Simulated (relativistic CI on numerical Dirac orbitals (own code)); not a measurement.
Calculated at this level of theory: Dirac-Coulomb-Breit CI, orbitals from a KLI potential per configuration, model QED, unscaled Slater integrals (own radial code, finite nucleus).

The strongest absorption lines from the ground level of an ion, among the configurations computed and to levels below about 324 eV (vacuum wavelength in Å, gf): 39.323 (0.24), 39.763 (1.1), 39.840 (0.22), 40.472 (0.11), 40.532 (0.079), 40.538 (0.07), 40.655 (0.44), 41.140 (0.09).

(1) Which ion is it?
A. Ac⁴¹⁺
B. At³⁷⁺
C. Bk⁴⁹⁺
D. Tl³³⁺

## Answers

(1) A. Ac⁴¹⁺ has 48 electrons and the ground level 4s²4p⁶4d¹⁰4f² ³H4; the strongest line goes to 4s²4p⁶4d⁹4f³ ³I°5. The pattern of lines fixes the number of electrons, and along that sequence the line energies rise steadily with the charge (about as its square where n changes within one kind of shell, about linearly where n is kept but much faster in heavy ions where fine structure, which grows about as Z⁴, sets the gap, and irregularly where shells cross), which fixes Z. Configurations outside the model, such as inner-shell arrays, can give stronger lines. At this charge energies of transitions that change n are usually good to better than 1 %, and those within a shell (Δn = 0) to a few per cent.

LS names give the leading component of a level, which can be under half, so a name can repeat, a term be missing and a line seem to break the LS rules.

Run time: the run behind this took 1.9 s of wall time on one thread (processor not recorded).
